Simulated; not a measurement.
Reactions of CH₄Cl₂OSi (`O[SiH](Cl)CCl`).

Isolated molecules relaxed with PBE0-D4/def2-TZVP; ΔE leaves out vibrations. CCSD(T)/CBS adds triple-zeta CCSD(T) − MP2 to the extrapolated MP2 energy (def2 sets, frozen cores). This one scheme is used for every species. Elements past krypton have def2 core potentials. For Br, I, Sc outer-core shells are correlated without core-valence functions, which leaves a few kJ/mol of doubt a bond. Scalar relativity is left out up to krypton. One conformer a species, not always the lowest.

Task: Order these by ΔE at CCSD(T)/CBS, lowest first. (Best estimate.)
A. `O[SiH](Cl)CCl` + HBr → `O[SiH](Cl)Br` + `CCl`
B. `O[SiH](Cl)CCl` + CH₄ → `C[SiH](Cl)CCl` + H₂O
C. `O[SiH](Cl)CCl` → `ClCCl` + `O[SiH]`
D. `O[SiH](Cl)CCl` + CH₃OH → `CO[SiH](O)Cl` + `CCl`
E. `O[SiH](Cl)CCl` + `[CH3][Sc]([F])[F]` → `O[SiH](F)CCl` + `[CH3][Sc]([F])[Cl]`
F. `O[SiH](Cl)CCl` + HI → `ClC[SiH](Cl)I` + H₂O
G. `O[SiH](Cl)CCl` + NH₃ → `N[SiH](Cl)CCl` + H₂O
H. `O[SiH](Cl)CCl` + `N[SiH](O)Cl` → `O[Si@@H](Cl)N[Si@@H](O)Cl` + `CCl`

Result: D (-117.5 kJ/mol), A (-99.0 kJ/mol), H (-79.6 kJ/mol), E (-40.9 kJ/mol), F (+15.3 kJ/mol), G (+39.1 kJ/mol), B (+99.2 kJ/mol), C (+369.8 kJ/mol).

Largest T1 diagnostic: 0.016, for `O[SiH]`.

Wall times of runs on species here: PBE0-D4/def2-TZVP vibrational analysis (16 runs), 0.8 s to 2.9 min each. They ran on 2 to 4 threads of various AMD EPYC and Arm Neoverse processors (where recorded). Some shared hosts; development build.
